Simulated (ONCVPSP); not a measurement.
**protactinium (Pa): ONCV pseudisation with PBE, scalar-relativistic reference atom.**

Pa, optimised norm-conserving Vanderbilt (ONCV), made with ONCVPSP 4.0.1 (PBE, scalar-relativistic). Core [Rn], reference 5f2 6d1 7s1.75 (charge +0.25). Waves: 7s: rc 3.70 bohr, ncon 3, nbas 7, qcut 2.2 1/bohr, 1 projector; p scattering state at 0.07 Ha: rc 3.40 bohr, ncon 3, nbas 6, qcut 2.7 1/bohr, 2 projectors, debl 1.4 Ha; 6d: rc 2.75 bohr, ncon 4, nbas 7, qcut 3.2 1/bohr, 3 projectors, debl 3.2 Ha; 5f: rc 1.45 bohr, ncon 4, nbas 8, qcut 6.9 1/bohr, 1 projector. Local part: polynomial inside 0.95 bohr (lpopt 5, dvloc0 0 Ha). Core correction: Teter function, fcfact 2.5, rcfact 1.25.

All-electron outer shells of the reference configuration (PBE, scalar-relativistic, ld1.x):

```json
{"shell": "6p", "level (eV)": "-23.79", "outermost node (bohr)": "0.91", "outermost maximum (bohr)": "1.65"}
{"shell": "7s", "level (eV)": "-5.34", "outermost node (bohr)": "1.79", "outermost maximum (bohr)": "3.54"}
{"shell": "5f", "level (eV)": "-3.73", "outermost node (bohr)": "0.45", "outermost maximum (bohr)": "1.11"}
{"shell": "6d", "level (eV)": "-3.65", "outermost node (bohr)": "1.10", "outermost maximum (bohr)": "2.46"}
```

(1) Is a potential produced?

Results:

(1) No. ONCVPSP 4.0.1 stopped with "ERROR pspot: first pseudo wave function has node, program will stop": the optimised pseudo-wave of the first projector has a node, so the radial equation cannot be inverted for a potential. It happened in the s channel.

Cost: the ONCVPSP run behind this lasted 0.47 s of wall time on one thread (processor not recorded).
